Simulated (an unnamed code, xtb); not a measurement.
One start relaxed at several levels (xtb for GFN2-xTB, else the unnamed code in def2-TZVP; the unnamed code runs restricted): Cl2H4O2Si2 (intended: SMILES O[SiH](O)[SiH](Cl)Cl), positions of O1 and Si2 exchanged.

```xyz
10

O      0.0629    -0.4588     0.7390
Si     0.6252    -1.9881     0.2006
O     -1.5037    -0.6337     1.4176
Si    -0.0283     0.9513    -0.9909
Cl    -1.3372     0.1906    -2.4365
Cl     1.8836     1.1589    -1.8182
H      1.5523    -1.8205    -0.1043
H      0.9831     0.0734     1.7554
H     -1.7267     0.2658     1.7666
H     -0.5112     2.2611    -0.5294
```
Charge 0, spin multiplicity 1.

Bonds are judged by distance (1.2 times the sum of covalent radii, 1.32 for bridging hydrogen, 1.5 where pieces are held stiffly; atoms across a flat four-ring of two O, N, S or halogen bridges, and doubly bridged s-block atoms, are not joined).

```csv
level,first stationary point,lowering from it (kcal/mol),final structure,point group,Cl–Si bonds (Å),O–Si bonds (Å),O–H bonds (Å),lowest mode (cm⁻¹),"rough cost (core-s, shared machine)"
GFN2-xTB,minimum of the loosely bound pieces,0.0,complex of Cl2H2OSi + H2OSi (closest contact O···Si 2.6 Å),C1,1.983 to 2.037,1.630 to 1.635,0.956 to 0.958,41,-
PBE,minimum,0.0,complex of Cl2H2OSi + H2OSi (closest contact O···Si 2.4 Å),C1,2.047 to 2.052,1.669 to 1.683,0.971 to 0.973,24,900
PBE0,very flat minimum (lowest mode 18 cm⁻¹; its symmetry is not resolved),0.0,complex of Cl2H2OSi + H2OSi (closest contact O···Si 2.3 Å),C1,2.030 to 2.035,1.649 to 1.663,0.959 to 0.962,18,2000
```

GFN2-xTB: Another start of this set ends 36.3 kcal/mol lower at this level (the intended structure, SMILES O[SiH](O)[SiH](Cl)Cl; Cs).
GFN2-xTB: Distances between the pieces and their soft modes are only loosely converged.
PBE: Another start of this set ends 36.5 kcal/mol lower at this level (the intended structure, SMILES O[SiH](O)[SiH](Cl)Cl; C1).
PBE0: Another start of this set ends 38.9 kcal/mol lower at this level (the intended structure, SMILES O[SiH](O)[SiH](Cl)Cl; C1).
